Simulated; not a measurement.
Reactions of `O=C=C[SiH3]`.

Calculated with an electronic-structure code (gas phase, PBE0-D4/def2-TZVP geometries, no zero-point term in ΔE). CBS: MP2 limit from def2 TZ/QZ plus the TZ coupled-cluster correction, frozen cores. This one scheme is used for every species, atoms too. Functionals use def2-TZVPP. B3LYP here is the variant with VWN-RPA as its local correlation; programs differ in this. Open shells (•) are unrestricted, without spin–orbit coupling. Spin–orbit coupling would lower the free atoms: a little for C, O, Si. Each species was taken in one conformer, which may not be the lowest.

| reaction | CCSD(T)/CBS(def2) (kJ/mol) |
| --- | --- |
| `O=C=C[SiH3]` + `CC(C)(C)CO` → `CC(C)(C)C[SiH3]` + `O=C=CO` | 91 |
| `O=C=C[SiH3]` + `O[Si]S` → `[SiH3]O[Si]S` + `C=C=O` | -70 |
| `O=C=C[SiH3]` + `CSC(C)C` → `CC(C)S[SiH3]` + `CC=C=O` | -27 |
| `O=C=C[SiH3]` → `C=C1O[SiH2]1` | 57 |
| `O=C=C[SiH3]` → 2 C• + 4 H• + O• + Si• | ? |
| `O=C=C[SiH3]` → `[SiH3]C1=CO1` | 303 |
| `O=C=C[SiH3]` + `CB[SiH2]Cl` → `CB[SiH]([SiH3])Cl` + `C=C=O` | 20 |
| `O=C=C[SiH3]` + H₂S → `O=C=CS` + SiH₄ | ? |

(1) Fill in the missing values. (Best estimate.)

Largest T1 diagnostic: 0.024, for `[SiH3]C1=CO1`.

Answers

(1) The program gave: `O=C=C[SiH3]` → 2 C• + 4 H• + O• + Si•: +3134.7 kJ/mol; `O=C=C[SiH3]` + H₂S → `O=C=CS` + SiH₄: +84.9 kJ/mol.

Wall-clock times of runs on species here (3 to 20 atoms): PBE0-D4/def2-TZVPP single point (17 runs), 0.25 to 4.8 s each on 2 to 4 threads, plus one NVIDIA H100 GPU for 3 of the runs; PBE0-D4/def2-TZVP vibrational analysis (13 runs), 2.9 s to 4.4 min each on 2 to 4 threads. They ran on various AMD EPYC and Arm Neoverse processors (where recorded). Some hosts and some GPUs were shared with other jobs. The program was a development build.
